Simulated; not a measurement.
Values are calculated unless marked as measured or tabulated.
Species: F+. Configuration: [He] 2s2 2p4.

Level of theory: non-relativistic Kohn-Sham, B86b exchange with PBE correlation, spin-polarised, spherical densities, point nucleus; open shells are filled with parallel spins first (a radial shooting solver on a logarithmic mesh with Libxc functionals).

Energy parts (Ry):
total: -198.15999
kinetic: 197.72264
electron-nucleus: -464.03879
Hartree: 87.86605
exchange-correlation: -19.70989

Orbitals (lengths in bohr, moments of r in powers of bohr; <r^-3> diverges for s and p1/2; r(90%) holds 90 % of the orbital's charge):
| orbital | occ. | eigenvalue (Ry) | r(90%) | <r^-3> | <r^4> |
|---|---|---|---|---|---|
| 1s up | 1 | -50.28706 | 0.316 | - | 0.004640 |
| 1s down | 1 | -50.16827 | 0.315 | - | 0.004591 |
| 2s up | 1 | -3.59613 | 1.52 | - | 2.297 |
| 2s down | 1 | -3.30712 | 1.56 | - | 2.554 |
| 2p up | 3 | -2.20181 | 1.65 | 9.259 | 3.367 |
| 2p down | 1 | -1.91355 | 1.74 | 8.724 | 4.213 |

The highest occupied level is 2p down at -26.035 eV. The density falls to 0.001 e/bohr^3 at r = 2.74 bohr. The electron density at the nucleus is 452.4 e/bohr^3. For comparison, the ionisation energy in NIST's Atomic Spectra Database is 34.971 eV (measured). In exact Kohn-Sham theory the highest level is minus the ionisation energy, but local and semilocal functionals leave it too shallow, through self-interaction and a potential that decays too fast; potentials with the right tail come closer. Summed over all electrons, <r^2> = 7.239 bohr^2, which gives a Langevin (diamagnetic) susceptibility term of -5.73 x 10^-6 cm^3/mol. Virial ratio -V/T = 2.00221.

Cost: the run behind this took 0.11 s on one thread (processor not recorded).
